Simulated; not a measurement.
Q: The mean radii <r> (bohr) of the occupied orbitals of an atom or ion are listed with their occupations. Method: scalar-relativistic Kohn-Sham, PBEsol, spin-polarised, spherical densities, finite nucleus; Fermi nuclear charge, rms radius of each element as measured or else 0.836 A^(1/3) + 0.57 fm; computed with a radial shooting solver on a logarithmic mesh with Libxc functionals.

orbital  occ.      <r>
1s up       1  0.01051
1s down     1  0.01051
2s up       1  0.04410
2s down     1  0.04410
2p up       3  0.04359
2p down     3  0.04359
3s up       1   0.1147
3s down     1   0.1147
3p up       3   0.1232
3p down     3   0.1232
3d up       5   0.1133
3d down     5   0.1133
4s up       1   0.2450
4s down     1   0.2450
4p up       3   0.2720
4p down     3   0.2720
4d up       5   0.2809
4d down     5   0.2808
4f up       7   0.2679
4f down     7   0.2679
5s up       1   0.4873
5s down     1   0.4874
5p up       3   0.5601
5p down     3   0.5601
5d up       5   0.6370
5d down     5   0.6367
6s up       1    1.027
6s down     1    1.020
6p up       3    1.294
6p down     3    1.277
5f up       7   0.8039
5f down     7   0.7970
7s up       1    2.464
6d up       5    1.884
7f up       1    13.12

Name the element and its charge. Open shells, if any, are filled with parallel spins first.

A: Z = 108, hassium, charge +1: Hs+ in [Rn] 5f14 6d5 7s1 7f1. The 1s radius gives Z: for a bare nucleus <r> = (2 gamma + 1)/(2Z) with gamma = sqrt(1 - (Z/c)^2), 0.01033 bohr for Z = 108, and screening makes it slightly larger (0.01051 here). The occupations add up to 107, and the charge is Z minus that.

Run time: the run behind this needed 0.43 s on one thread (processor not recorded).
